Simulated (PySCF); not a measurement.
Calculation: PBE-D3(BJ)/def2-TZVP // PBE-D3(BJ)/def2-SVP in PySCF 2.14.0. Isolated molecules, 0 K electronic values unless said otherwise. 

Reference species: [Mo(Cl)5(CH3)] (neutral, multiplicity 1).

```yaml
charge on the central atom (Mulliken): 0.64 e
coordination_number: 6
```

Changed species: [Mo(Cl)6] (0 of 6 Cl replaced by CH3; the reference has 1 of 6 Cl replaced by CH3).

Q: Predict the effect on the charge on the central atom (Mulliken) and coordination number.

A: the charge on the central atom (Mulliken) rises by 0.05 e, to 0.69 e; the coordination number hardly moves.
